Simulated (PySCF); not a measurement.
Isomers of C7H12F2.

All values: PBE0/pcSseg-1 (PySCF) at GFN2-xTB geometries, gas phase, one conformer each.

Question: Rank by HOMO–LUMO gap, lowest first.
A. `[CH3:1][CH2:2][C@@H:3]([F:4])/[CH:5]=[CH:6]/[C@@H:7]([CH3:8])[F:9]` with C1–C2–C3–F4 63°, C2–C3–C5–C6 -117°, C5–C6–C7–C8 -118°
B. 1,1-difluorotetramethylcyclopropane (`C1(F)(C(C)(C1(C)C)C)F`)
C. `[CH3:1][CH2:2][CH:3]1[CH2:4][C@@H:5]([F:6])[C@H:7]([F:8])[CH2:9]1` with C1–C2–C3–C4 177°, C2–C3–C4–C5 159°, C3–C4–C5–F6 -138°, C4–C5–C7–F8 112°, C5–C7–C9–C3 28°
D. `[CH3:1][C@@:2]1([F:3])[CH2:4][CH2:5][CH2:6][C@H:7]([F:8])[CH2:9]1` with C1–C2–C4–C5 74°, C2–C4–C5–C6 56°, C4–C5–C6–C7 -58°, C5–C6–C7–F8 178°

Answer: A (7.69 eV), B (8.71 eV), D (9.88 eV), C (10.09 eV).

Question: Rank by HOMO energy, lowest first.
A. `[CH3:1][CH2:2][C@@H:3]([F:4])/[CH:5]=[CH:6]/[C@@H:7]([CH3:8])[F:9]` with C1–C2–C3–F4 63°, C2–C3–C5–C6 -117°, C5–C6–C7–C8 -118°
B. `[CH3:1][C@@H:2]1[CH2:3][C@H:4]([F:5])[CH2:6][CH2:7][C@H:8]1[F:9]` with C1–C2–C3–C4 -179°, C2–C3–C4–F5 178°, C3–C4–C6–C7 -58°, C4–C6–C7–C8 57°
C. `[CH3:1][C@@:2]1([F:3])[CH2:4][CH2:5][CH2:6][C@H:7]([F:8])[CH2:9]1` with C1–C2–C4–C5 74°, C2–C4–C5–C6 56°, C4–C5–C6–C7 -58°, C5–C6–C7–F8 178°

Answer: C (-8.75 eV), B (-8.60 eV), A (-7.44 eV).

All values together:

```csv
SMILES,μ (D),HOMO (eV),LUMO (eV),lowest IAO charge (e),highest IAO charge (e),lowest Hirshfeld charge (e),highest Hirshfeld charge (e)
CCC1C[C@@H](F)[C@H](F)C1,2.05,-8.81,1.28,-0.418 (C),+0.162 (C),-0.121 (F),+0.058 (C)
CC[C@@H](F)/C=C/[C@@H](C)F,0.57,-7.44,0.25,-0.435 (C),+0.189 (C),-0.125 (C),+0.070 (C)
C[C@@H]1C[C@H](F)CC[C@H]1F,0.16,-8.60,1.28,-0.420 (C),+0.188 (C),-0.123 (F),+0.065 (C)
CC1(C)C(C)(C)C1(F)F,2.38,-7.52,1.19,-0.417 (C),+0.536 (C),-0.117 (C),+0.158 (C)
C[C@@]1(F)CCC[C@H](F)C1,2.39,-8.75,1.13,-0.435 (C),+0.322 (C),-0.128 (C),+0.111 (C)
```

Conformers: `[CH3:1][CH2:2][CH:3]1[CH2:4][C@@H:5]([F:6])[C@H:7]([F:8])[CH2:9]1` with C1–C2–C3–C4 177°, C2–C3–C4–C5 159°, C3–C4–C5–F6 -138°, C4–C5–C7–F8 112°, C5–C7–C9–C3 28°; `[CH3:1][CH2:2][C@@H:3]([F:4])/[CH:5]=[CH:6]/[C@@H:7]([CH3:8])[F:9]` with C1–C2–C3–F4 63°, C2–C3–C5–C6 -117°, C5–C6–C7–C8 -118°; `[CH3:1][C@@H:2]1[CH2:3][C@H:4]([F:5])[CH2:6][CH2:7][C@H:8]1[F:9]` with C1–C2–C3–C4 -179°, C2–C3–C4–F5 178°, C3–C4–C6–C7 -58°, C4–C6–C7–C8 57°; `[CH3:1][C@@:2]1([F:3])[CH2:4][CH2:5][CH2:6][C@H:7]([F:8])[CH2:9]1` with C1–C2–C4–C5 74°, C2–C4–C5–C6 56°, C4–C5–C6–C7 -58°, C5–C6–C7–F8 178°.

Run times: 5 timed runs behind this (PBE0/pcSseg-1 NMR shielding; inputs of 21 atoms) took 39 to 78 s of wall time each (median 43 s), on one thread of various Arm Neoverse processors (where recorded). Some hosts were shared with other jobs.
